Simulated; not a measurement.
Species: Po III. Configuration: [Hg] 6p1.5 7s0.5 (fractional occupations, a model configuration). Calculated with a radial shooting solver on a logarithmic mesh with Libxc functionals: non-relativistic Kohn-Sham, Wu-Cohen GGA, spin-polarised, spherical densities, point nucleus; open shells are filled with parallel spins first (spin-orbit coupling, left out, can overturn this in heavy ions); relativity is left out, which matters for an element this heavy.

Local quantities along the radius. ELF = 1/(1 + alpha^2) is the electron localisation function; alpha = (tau - tau_W)/tau_unif compares the Pauli kinetic energy density with that of the uniform gas (summed over spins).

```
   r/bohr * ELF (the largest magnitude, 0.999, reaches the edge; | marks zero)
0.0008236 |                                                      *
0.0009665 |                                                      *
 0.001134 |                                                      *
 0.001331 |                                                      *
 0.001562 |                                                      *
 0.001848 |                                                      *
 0.002168 |                                                      *
 0.002545 |                                                      *
 0.002986 |                                                      *
 0.003504 |                                                      *
 0.004112 |                                                      *
 0.004826 |                                                      *
 0.005663 |                                                      *
 0.006646 |                                                      *
 0.007799 |                                                     *
 0.009152 |                                                     *
  0.01074 |                                                    *
   0.0127 |                                                 *
  0.01491 |                                           *
   0.0175 |                                  *
  0.02053 |                        *
  0.02409 |                  *
  0.02827 |                  *
  0.03318 |                      *
  0.03894 |                              *
  0.04569 |                                    *
  0.05362 |                                      *
  0.06293 |                                   *
  0.07385 |                            *
  0.08666 |                     *
   0.1025 |                     *
   0.1203 |                            *
   0.1412 |                                    *
   0.1657 |                                    *
   0.1944 |                            *
   0.2281 |                 *
   0.2677 |                  *
   0.3142 |                              *
   0.3687 |                                      *
   0.4327 |                                      *
   0.5077 |                            *
   0.5958 |                *
   0.6992 |                *
   0.8271 |                              *
   0.9707 |                                      *
    1.139 |                                    *
    1.337 |                           *
    1.569 |                  *
    1.841 |                *
     2.16 |                     *
    2.535 |                           *
    2.975 |                     *
    3.491 |        *
    4.097 |     *
    4.808 |           *
    5.687 |                              *
    6.674 |                                              *
    7.832 |                                                   *
    9.191 |                                                     *
    10.79 |                                                     *
```

On this mesh the ELF has minima near r = 0.028, 0.087, 0.23, 0.60, 1.8, 4.1 bohr, which separate the shells, and maxima near 0.054 (0.71), 0.17 (0.67), 0.37 (0.71), 0.97 (0.71), 2.5 (0.51).

The run behind this took 0.37 s of wall time on one thread (processor not recorded).
